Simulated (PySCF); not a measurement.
# Ge2H4S3O2

Ge2H4S3O2 is a germylene (divalent Ge6, bonded to 2 O), neutral, singlet. The structure, one conformer, was relaxed in the gas phase by PBE0-D3(BJ)/def2-SVP. No frequency run checks that it is a minimum.

SMILES: [OH][Ge][O][Ge]([SH])([SH])[SH]

```tsv
atom	x (Å)	y (Å)	z (Å)
S1	-2.041	1.453	-1.595
Ge2	-0.419	0.506	-0.442
S3	1.452	1.683	-0.585
S4	0.123	-1.546	-1.155
O5	-0.995	0.402	1.220
Ge6	-0.070	-0.013	2.724
O7	1.251	-0.991	2.018
H8	-1.471	1.121	-2.776
H9	2.117	0.807	0.206
H10	-1.036	-2.097	-0.727
H11	1.123	-1.352	1.123
```

Shieldings: GIAO PBE0/pcSseg-1. Shifts are against computed references at the same level: H TMS (σ 31.27 ppm). Core levels by delta-SCF with SCAN, pcX-2 on the ionised atom and pcseg-1 elsewhere, spin-free X2C (2p3/2 is the spin-free 2p value less a third of a first-order spin-orbit splitting); from the vacuum level, for chosen atoms.

Task: Give the shieldings and core levels atom by atom.

Result: 
| atoms | bonded to | σ (ppm) | δ (ppm) | core level (eV) |
| --- | --- | --- | --- | --- |
| S1 | 1 Ge + 1 H | 617.7 | - | 2p3/2 169.57 |
| Ge2 | 1 O + 3 S | 1202.8 | - | - |
| S3 | 1 Ge + 1 H | 586.8 | - | 2p3/2 169.41 |
| S4 | 1 Ge + 1 H | 550.5 | - | 2p3/2 169.51 |
| O5 | 2 Ge | 44.9 | - | 1s 537.13 |
| Ge6 | 2 O | 1182.5 | - | - |
| O7 | 1 Ge + 1 H | 83.3 | - | 1s 537.73 |
| H8 | 1 S | 30.21 | 1.06 | - |
| H9 | 1 S | 28.79 | 2.48 | - |
| H10 | 1 S | 29.16 | 2.10 | - |
| H11 | 1 O | 23.73 | 7.54 | - |

Values are those of this one static structure; atoms that internal rotation interchanges would show their mean in an NMR spectrum.

Task: Which of O5, O7 holds its core electrons tightest, and by how much against the loosest?

Result: O7 (bonded to 1 Ge + 1 H), by 0.60 eV over O5 (bonded to 2 Ge).

Task: By CAM-B3LYP/def2-SVPD (TDDFT singlets, Tamm-Dancoff triplets, ionisation by delta-SCF), where does absorption start, and what does vertical ionisation take?

Result: The lowest singlet lies at 5.10 eV (f 0.056), the lowest triplet at 3.52 eV; vertical ionisation takes 9.80 eV.

Shieldings and excitations lack spin-orbit coupling, which matters at and next to atoms heavier than Zn.

The 3 runs behind this took 9.6 min in all, one thread each of Arm Neoverse V2 on a shared host, launched as `OMP_NUM_THREADS=1 python cluster_run.py task.json out`.
